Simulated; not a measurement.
Total energies of Cu(CO)(SiH3) (CH3CuOSi) from the program at r2SCAN-D4/def2-TZVPD, gas phase (1 Eh = 27.2114 eV = 2625.5 kJ/mol). The reference geometry is relaxed at B3LYP-D4/def2-SVP.

```csv
state,geometry,energy (Eh)
charge 0 singlet,reference,-2045.11917
charge -1 doublet,reference,-2045.14615
free Cu atom (doublet),–,-1640.46810
free C atom (triplet),–,-37.83299
free O atom (triplet),–,-75.05928
free Si atom (triplet),–,-289.34127
free H atom (doublet),–,-0.49993
```

Problem. Work out the vertical electron affinity, to the doublet.

Solution. E(charge 0 singlet) − E(charge -1 doublet) = -2045.11917 − (-2045.14615) = 0.02698 Eh = 0.73 eV.

Problem. What is the binding energy per atom against free atoms?

Solution. Atoms: 1 × (-1640.46810) + 1 × (-37.83299) + 1 × (-75.05928) + 1 × (-289.34127) + 3 × (-0.49993) = -2044.20143 Eh. Binding: -2044.20143 − (-2045.11917) = 0.91774 Eh = 24.97 eV, or 3.57 eV for each of 7 atoms (no zero-point energy, no counterpoise term).

At r2SCAN-D4/def2-TZVPD the highest occupied level of the charge -1 doublet lies above zero (up to 1.68 eV). By energy differences its removal costs 0.73 eV (vertical, to the charge 0 singlet, at r2SCAN-D4/def2-TZVPD); a positive level beside a positive removal energy at the same level points to self-interaction error.

Cost: of two timed runs behind this (r2SCAN-D4/def2-TZVPD single point; inputs of 7 atoms), the shorter took 3.8 s of wall time and the longer 20 s, on 4 threads of Arm Neoverse V1. Launch command: `dft run in.yaml --threads 4 --pin off --events-out ev --progress --plain --max-ram 3916MiB`. The hosts were shared, so the times are rough. The program was a development build.
